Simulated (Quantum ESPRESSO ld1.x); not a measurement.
Values are calculated unless marked as measured or tabulated.
Task: The mean radii <r> (bohr) of the occupied orbitals of an atom or ion are listed with their occupations. Level of theory: Dirac Kohn-Sham, LDA (Slater exchange, Perdew-Zunger correlation), spin-unpolarised, spherical densities, point nucleus (ld1.x of Quantum ESPRESSO 7.5).

| orbital | occ. | <r> |
|---|---|---|
| 1s1/2 | 2 | 0.01300 |
| 2s1/2 | 2 | 0.05374 |
| 2p1/2 | 2 | 0.04333 |
| 2p3/2 | 4 | 0.05399 |
| 3s1/2 | 2 | 0.1402 |
| 3p1/2 | 2 | 0.1314 |
| 3p3/2 | 4 | 0.1506 |
| 3d3/2 | 4 | 0.1296 |
| 3d5/2 | 6 | 0.1351 |
| 4s1/2 | 2 | 0.3038 |
| 4p1/2 | 2 | 0.3016 |
| 4p3/2 | 4 | 0.3391 |
| 4d3/2 | 4 | 0.3343 |
| 4d5/2 | 6 | 0.3454 |
| 4f5/2 | 6 | 0.3314 |
| 4f7/2 | 8 | 0.3368 |
| 5s1/2 | 2 | 0.6262 |
| 5p1/2 | 2 | 0.6489 |
| 5p3/2 | 4 | 0.7294 |
| 5d3/2 | 4 | 0.8095 |
| 5d5/2 | 6 | 0.8379 |
| 6s1/2 | 2 | 1.389 |
| 6p1/2 | 2 | 1.560 |
| 6p3/2 | 4 | 1.832 |
| 7s1/2 | 2 | 4.037 |
| 5f5/2 | 6 | 1.355 |
| 5f7/2 | 1 | 1.428 |

Name the element and its charge. Open shells, if any, fill j = l - 1/2 first.

Result: Z = 95, americium, charge 0: Am in [Rn] 5f7 7s2. The 1s radius gives Z: for a bare nucleus <r> = (2 gamma + 1)/(2Z) with gamma = sqrt(1 - (Z/c)^2), 0.01285 bohr for Z = 95, and screening makes it slightly larger (0.01300 here). The occupations add up to 95, and the charge is Z minus that.

Run time: the run behind this needed 0.96 s of wall time on one thread (processor not recorded).
